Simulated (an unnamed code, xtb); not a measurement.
## Two isomers of C2H9NSi3

We compare I, `C=C1[SiH2]N([SiH3])[SiH2]1`, a singlet, with II, `C#C[SiH2]N([SiH3])[SiH3]`, a singlet. Both are isolated molecules in the gas phase, relaxed with PBE0-D3(BJ)/def2-SVP, each in the lowest conformer that the search found.

Q: Estimate E(II) − E(I) at the level CCSD(T)/def2-SVP + ΔMP2/def2-TZVPP.

A: Calculated at CCSD(T)/def2-SVP + ΔMP2/def2-TZVPP: E(II) − E(I) = +18.5 kcal/mol, so structure I lies lower.

Level by level:

| level | geometry | E(II) − E(I) (kcal/mol) | departure from the last row (kcal/mol) | job, with rough time for the two |
| --- | --- | --- | --- | --- |
| GFN2-xTB | GFN2-xTB | +9.4 | −9.0 | optimisation |
| HF/STO-3G | GFN2-xTB | +18.1 | −0.3 | single point, 0.36 s |
| r2SCAN-D4/def2-SVP | GFN2-xTB | +22.7 | +4.2 | single point, 3.3 s |
| PBE0-D3(BJ)/def2-SVP | PBE0-D3(BJ)/def2-SVP | +27.3 | +8.8 | optimisation, 41 s |
| HF/def2-SVP | PBE0-D3(BJ)/def2-SVP | +17.4 | −1.1 | part of the CCSD(T) run |
| MP2/def2-SVP | PBE0-D3(BJ)/def2-SVP | +17.1 | −1.4 | part of the CCSD(T) run |
| CCSD(T)/def2-SVP | PBE0-D3(BJ)/def2-SVP | +18.1 | −0.3 | single point |
| CCSD(T)/def2-SVP + ΔMP2/def2-TZVPP | PBE0-D3(BJ)/def2-SVP | +18.5 |  | single point, 39 s |

As drawn, II has 1 C≡C, 1 Si–H in place of 1 C=C, 1 C–Si, 1 C–H. Structure I has a 4-membered ring, II no ring.

None of the levels shown reverses the order. The largest departure from CCSD(T)/def2-SVP + ΔMP2/def2-TZVPP is that of GFN2-xTB, 9.0 kcal/mol. The last row adds to CCSD(T) the change of the MP2 difference between the two basis sets, here +0.3 kcal/mol.

With thermal terms from frequencies at re-optimised GFN2-xTB minima (ideal gas, soft modes damped towards free rotors, one conformer each, 298.15 K, 1 atm): on the last row, ΔE + ΔZPE = +15.9, ΔH = +16.6, ΔG = +14.7 kcal/mol.

The correlated steps freeze 18 core orbitals. Codes used: unnamed code, xtb 6.7.1; the last row on 4 threads of Arm Neoverse V2 on a shared host.

Wall time of the runs with 15 atoms in the input: unnamed code (10 runs), 0.18 to 25 s each. They ran on 4 threads of Arm Neoverse V2. The machines were shared, and the unnamed code was a development build.
